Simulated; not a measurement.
Results of a calculation; reference values are marked as such.
Ionisation of Sg, [Rn] 5f14 6d4 7s2, to Sg+, [Rn] 5f14 6d3 7s2, under several functionals. Scalar-relativistic Kohn-Sham, spin-polarised, spherical densities, finite nucleus; open shells are filled with parallel spins first (spin-orbit coupling, left out, can overturn this in heavy ions); a radial shooting solver on a logarithmic mesh with Libxc functionals.

\begin{tabular}{lrrrrrr}
functional & E(Sg) (hartree) & Exc (hartree) & IE (eV) & -e(HOMO) (eV) & <r> HOMO (bohr) & IE error (eV) \\ \hline
Wu-Cohen GGA & -40452.1190 & -611.9044 & 8.384 & 4.404 & 2.321 & +0.584 \\
LDA (Slater exchange, Perdew-Wang correlation) & -40435.3579 & -595.3973 & 8.506 & 4.514 & 2.319 & +0.706 \\
exchange-only LDA & -40423.7941 & -583.7320 & 7.571 & 3.696 & 2.352 & -0.229 \\
B86b exchange with PBE correlation & -40456.7350 & -616.4927 & 8.360 & 4.392 & 2.324 & +0.560 \\
MS2 meta-GGA & -40454.0436 & -611.5874 & 8.406 & 4.430 & 2.317 & +0.606 \\
PW91 & -40457.2801 & -617.0316 & 8.406 & 4.434 & 2.324 & +0.606 \\
PBE & -40454.4717 & -614.2593 & 8.352 & 4.385 & 2.324 & +0.552 \\
revPBE & -40455.2439 & -615.0551 & 8.321 & 4.358 & 2.321 & +0.521 \\
r2SCAN & -40459.5381 & -614.1410 & 8.654 & 4.674 & 2.288 & +0.854 \\
exchange-only r2SCAN & -40452.6083 & -607.1072 & 7.863 & 3.996 & 2.310 & +0.063 \\
LDA (Slater exchange, Perdew-Zunger correlation) & -40435.3718 & -595.4107 & 8.471 & 4.481 & 2.321 & +0.671 \\
exchange-only B88 & -40450.0908 & -609.7677 & 7.624 & 3.755 & 2.353 & -0.176 \\
\end{tabular}

NIST Atomic Spectra Database: 7.8 eV (semi-empirical). Closest: exchange-only r2SCAN. The Delta-SCF values span 1.08 eV, the total energies 35.74 hartree. The highest occupied level is 6d. Open shells are spherical and high-spin; term and fine-structure splittings are not resolved. Spin-orbit splitting is averaged out at the scalar-relativistic level.

Time and hardware: 24 timed runs behind this took 0.34 to 0.41 s of wall time each (median 0.38 s), on one thread (processor not recorded).
